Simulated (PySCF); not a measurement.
**Unknown compound**

An unknown has the formula C8H16. Its calculated NMR data are:

$^{1}$H NMR (600 MHz, computed): δ 1.64 (m, 1H), 1.46 (m, 2H), 1.43 (m, 1H), 1.23 (m, 1H), 1.08 (m, 2H), 0.91 (d, 6H), 0.62 (m, 2H), 0.33 (m, 1H).

$^{13}$C{$^{1}$H} NMR (computed): δ 45.6 (CH2), 36.7 (CH2), 34.2 (CH), 28.7 (CH2), 24.7 (CH3).

PySCF calculation with GIAO PBE0/pcSseg-1 shieldings and coordinates at the PBE0-D3(BJ)/def2-SVP level; one computed conformer, non-relativistic Hamiltonian, equivalent nuclei averaged, isolated molecule.

Shifts are taken against calculated references (same method and geometry level): TMS for $^{1}$H, $^{13}$C.

**Question.** Which of these isomers gave the spectra?
A. C[C@@H]1CCC[C@@H](C)C1
B. C[C@@H]1CCC[C@H](C)C1
C. CCC1CCCCC1

**Answer.** B. 

- The formula gives 1 degree of unsaturation (1 ring in the answer).
- 5 carbon signals for 8 carbons: some carbons are equivalent by symmetry or fast rotation.
- Carbon types of the structure: 2 × CH, 4 × CH2, 2 × CH3, which accounts for all hydrogens.
- δC 45.6, 36.7, 28.7: sp3 CH2 in a ring; a saturated carbon with 2 carbon neighbours and no heteroatom attached.
- δC 24.7: methyl carbon; a saturated carbon with 1 carbon neighbour and no heteroatom attached.
- δH 1.64, 1.46, 1.43, 1.23, 0.62, 0.33: hydrogen on an sp3 CH2 in a ring; far from electronegative atoms and π systems.
- δH 1.08: hydrogen on an sp3 CH in a ring; far from electronegative atoms and π systems.
- δH 0.91: hydrogen on a methyl carbon; far from electronegative atoms and π systems.

The others: CCC1CCCCC1 would give 6 carbon signals, not 5; C[C@@H]1CCC[C@@H](C)C1 would give 6 signals for carbon-bound and other non-exchanging H, not 8.

Shifts are as computed. Against solution values, carbons near 30 ppm lie about +2 ppm off and those near 130 ppm about +5 ppm. Of 1211 compounds with measured shifts, 218 miss one by over three times the rms of a fit or turn the order of signals round; such compounds aren't used in these exercises. No couplings were computed; multiplicities are counted from neighbouring protons, with m where these are inequivalent, close in shift, in a saturated or five-membered ring or joined by F or P, and br s for small geminal =CH2 splittings.

Time and hardware: 3 timed runs behind this (PBE0/pcSseg-1 NMR shielding; inputs of 24 atoms) took 39 to 51 s of wall time each, on one thread (processor not recorded).
